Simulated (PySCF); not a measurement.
**Deuteron quadrupole couplings in Cu(acnac)(PH3)**

Species: Cu(acnac)(PH3), C5H11CuNOP (singlet state).
Z-matrix (Å and degrees, PBE0-D3(BJ)/def2-SVP geometry), rows numbered from 1:
```
Cu
O   1  1.9787
C   2  1.2640  1  121.87
C   3  1.5100  2  115.22  1  -179.97
C   3  1.4068  2  126.49  1     0.07
C   5  1.4132  3  126.93  2    -0.21
C   6  1.5097  5  117.29  3  -179.49
N   6  1.3175  5  124.79  3     0.31
H   4  1.0977  3  113.37  2   179.61
H   4  1.1013  3  109.02  2   -58.50
H   4  1.1012  3  109.05  2    57.57
H   5  1.0902  3  116.67  2   180.00
H   7  1.0972  6  112.41  5    -2.05
H   7  1.1019  6  110.18  5  -123.05
H   7  1.1020  6  110.08  5   118.76
H   8  1.0165  1  125.65  2   179.63
P   1  2.1572  2  121.71  3  -179.89
H  17  1.4229  1  119.97  2  -120.75
H  17  1.4229  1  120.02  2   120.96
H  17  1.4247  1  122.61  2     0.07
```

Level: PBE0/pcSseg-1 (pcSseg-2 on Cu) (PySCF, non-relativistic); Q(2H) = 0.00286 b; rigid geometry, the same for H and D, with no vibrational averaging.

Problem. Rank these positions by the coupling χzz of a deuteron there, largest first.
A. H19 (hydrogen on phosphorus)
B. H16 (hydrogen on nitrogen)
C. H10 (hydrogen on carbon)
D. H12 (hydrogen on carbon)

Solution. B (265 kHz), D (211 kHz), C (196 kHz), A (115 kHz).

Problem. What are Vzz, η and χzz (234.96 MHz × Q × Vzz) at all hydrogens?

Solution. 
| atom | bonded to | bond length (Å) | Vzz (au) | η | χzz (kHz) |
| --- | --- | --- | --- | --- | --- |
| H9 | C4 | 1.098 | 0.2966 | 0.03 | 199 |
| H10 | C4 | 1.101 | 0.2918 | 0.02 | 196 |
| H11 | C4 | 1.101 | 0.2919 | 0.02 | 196 |
| H12 | C5 | 1.090 | 0.3134 | 0.17 | 211 |
| H13 | C7 | 1.097 | 0.2959 | 0.04 | 199 |
| H14 | C7 | 1.102 | 0.2898 | 0.03 | 195 |
| H15 | C7 | 1.102 | 0.2897 | 0.03 | 195 |
| H16 | N8 | 1.016 | 0.3941 | 0.09 | 265 |
| H18 | P17 | 1.423 | 0.1708 | 0.06 | 115 |
| H19 | P17 | 1.423 | 0.1709 | 0.06 | 115 |
| H20 | P17 | 1.425 | 0.1683 | 0.07 | 113 |

Problem. Average by the element that carries the hydrogen.

Solution. on C: 199 kHz over 7 positions, mean bond length 1.099 Å; on N: 265 kHz over 1 position, mean bond length 1.016 Å; on P: 114 kHz over 3 positions, mean bond length 1.424 Å.

Problem. How does χzz go with the bond length over the 7 C–H bonds?

Solution. A straight-line fit has a slope of -12.9 kHz for each 0.01 Å, with a correlation coefficient of -0.98, over lengths from 1.090 to 1.102 Å. The longer bonds have the smaller couplings here.

Geometry: PBE0-D3(BJ)/def2-SVP; no solvent, vibrations or thermal averaging. The basis is small and wasn't made for field gradients, so the couplings can be 20 % off.

Time and hardware: the PBE0/pcSseg-1 Cu:pcSseg-2 NMR shielding run behind this (20 atoms in its input) took 39 s of wall time on 2 threads of AMD EPYC 9R45, with a peak memory of 2.2 GiB. The host was shared, so the time is rough.
